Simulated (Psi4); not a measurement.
Here is a job for Psi4.
```
memory 2 GB

molecule mol {
1 2
S    -0.809559   -0.037650    0.594607
S     0.809559    0.037650   -0.594607
H    -1.718631   -0.081268   -0.405146
H     1.718631    0.081268    0.405146
}

set {
  basis sto-3g
  reference uhf
  scf_type pk
  puream true
  d_convergence 1e-8
}

energy('scf')
print_variables()
```

Task: What does this run give for the nuclear repulsion energy, number of basis functions, total energy?

Result: 
The nuclear repulsion energy is 86.7333 Eh, the number of basis functions is 20 and the total energy is -787.2770 Eh.

These values belong to the state on which the SCF converged, which isn't shown to be the lowest.
